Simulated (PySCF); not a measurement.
**Ionisation energy of Po⁷³⁺ by level of theory**

Po⁷³⁺ [Ne] 3s1 (2S) → Po⁷⁴⁺ [Ne] (1S), as a difference of total energies. Computed with PySCF 2.14 in an even-tempered Gaussian basis (16 s from 24 bohr⁻², ratio 2.5; 10 p from 31 bohr⁻², ratio 2.5; 4 d from 110 bohr⁻², ratio 2.7; 4 f from 170 bohr⁻², ratio 2.7), with the non-relativistic Hamiltonian (point nucleus). Correlated levels: outer shells: 1s2 frozen; virtual orbitals above 40 to 60 times the deepest correlated orbital energy dropped. The calculations carry no spin-orbit coupling.

| method | ionisation energy (eV) |
| --- | --- |
| UHF | 8754.3 |
| MP2 (outer shells) | 8755.0 |
| SCS-MP2 (outer shells) | 8754.9 |
| CCSD (outer shells) | 8755.0 |
| CCSD(T) (outer shells) | 8755.0 |

The gap to the reference is mostly relativistic.

For comparison: 9710 ± 90 eV (theoretical estimate listed by NIST; NIST Atomic Spectra Database, ionization energies).
